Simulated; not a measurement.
All-electron atom: Rg I in [Rn] 5f14 6d10 7s1 (a chosen configuration; the ground configuration is not known). Method: non-relativistic Kohn-Sham, exchange-only B88, spin-polarised, spherical densities, point nucleus; open shells are filled with parallel spins first (spin-orbit coupling, left out, can overturn this in heavy ions); relativity is left out, which matters for an element this heavy; computed with a radial shooting solver on a logarithmic mesh with Libxc functionals.

Normalised radial functions P(r) = r R(r), r in bohr:

r,6s up,6p down,6p up
0.00102,0.0471,0.0016,0.0016
0.001404,0.0620,0.0029,0.0029
0.001949,0.0808,0.0054,0.0054
0.002706,0.1023,0.0100,0.0100
0.003757,0.1245,0.0182,0.0182
0.005173,0.1421,0.0318,0.0318
0.007182,0.1474,0.0546,0.0546
0.00997,0.1266,0.0894,0.0893
0.01373,0.0676,0.1351,0.1350
0.01906,-0.0374,0.1857,0.1856
0.02646,-0.1633,0.2148,0.2147
0.03644,-0.2361,0.1786,0.1785
0.05058,-0.1578,0.0343,0.0343
0.07021,0.0986,-0.1841,-0.1840
0.09747,0.3221,-0.2941,-0.2939
0.1342,0.1698,-0.0888,-0.0888
0.1863,-0.3086,0.3136,0.3134
0.2587,-0.3763,0.3261,0.3258
0.3562,0.2686,-0.2406,-0.2404
0.4945,0.6149,-0.5721,-0.5717
0.6865,-0.1539,0.0474,0.0474
0.9453,-1.0161,0.8731,0.8724
1.312,-1.0055,1.0169,1.0160
1.822,-0.4766,0.5881,0.5887
2.529,-0.1191,0.1938,0.1960
3.483,-0.0155,0.0368,0.0382
4.835,-0.0008,0.0032,0.0035
6.711,0.0000,0.0001,0.0001
9.242,0.0000,0.0000,0.0000
12.83,0.0000,0.0000,0.0000

6s up: eigenvalue -70.459 eV, 5 radial nodes at r = 0.0172, 0.0629, 0.152, 0.318, 0.655 bohr, <r> = 1.19 bohr, 90 % of the charge inside 1.68 bohr. 6p down: eigenvalue -45.443 eV, 4 radial nodes at r = 0.0534, 0.144, 0.317, 0.675 bohr, <r> = 1.30 bohr, 90 % of the charge inside 1.86 bohr. 6p up: eigenvalue -45.438 eV, 4 radial nodes at r = 0.0534, 0.144, 0.317, 0.675 bohr, <r> = 1.30 bohr, 90 % of the charge inside 1.86 bohr.

Time and hardware: the calculation behind this took 0.55 s on one thread (processor not recorded).
